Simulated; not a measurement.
The numbers below are computed, except where a source is named.
Problem. The table gives one normalised radial function P(r) = r R(r) (large component) of Rf+ in [Rn] 5f14 6d1.5 7s1.5 (r in bohr). Level of theory: Dirac Kohn-Sham, HCTH/407, spin-unpolarised, spherical densities, point nucleus; open shells fill j = l - 1/2 first (a radial shooting solver on a logarithmic mesh with Libxc functionals).

| r | P |
|---|---|
| 0.001245 | 0.0000 |
| 0.001715 | 0.0000 |
| 0.002343 | 0.0000 |
| 0.003201 | 0.0000 |
| 0.004408 | 0.0000 |
| 0.006022 | 0.0000 |
| 0.008294 | 0.0001 |
| 0.01133 | 0.0004 |
| 0.01548 | 0.0013 |
| 0.02132 | 0.0040 |
| 0.02912 | 0.0114 |
| 0.0401 | 0.0312 |
| 0.05479 | 0.0765 |
| 0.07485 | 0.1683 |
| 0.1031 | 0.3255 |
| 0.1408 | 0.5100 |
| 0.1939 | 0.6059 |
| 0.2649 | 0.4273 |
| 0.3619 | -0.0871 |
| 0.4984 | -0.7373 |
| 0.6809 | -1.0989 |
| 0.9377 | -1.0218 |
| 1.281 | -0.6980 |
| 1.75 | -0.3709 |
| 2.41 | -0.1497 |
| 3.293 | -0.0462 |
| 4.535 | -0.0092 |
| 6.195 | -0.0011 |
| 8.463 | -0.0001 |

Which n and l does it have? It may be an empty orbital.

Solution. n = 5, l = 3: the number of nodes gives n - l - 1 = 1, the rise at small r points to l (this Dirac orbital starts as r^gamma with gamma = sqrt((l + 1)^2 - (Z/c)^2) = 3.93; the j = 7/2 orbital of l + 1 starts with the same power, but with a smaller coefficient, and then steepens), and the extent must fit the shell. The curve is that of 5f7/2; the two j differ most near the nucleus, where j = l - 1/2 has the larger amplitude, and in heavy atoms j = l - 1/2 is also the more compact. 5f7/2: eigenvalue -24.050 eV, 1 radial node at r = 0.347 bohr, <r> = 0.952 bohr, 90 % of the charge inside 1.50 bohr.

The run behind this took 0.26 s of wall time on one thread (processor not recorded).
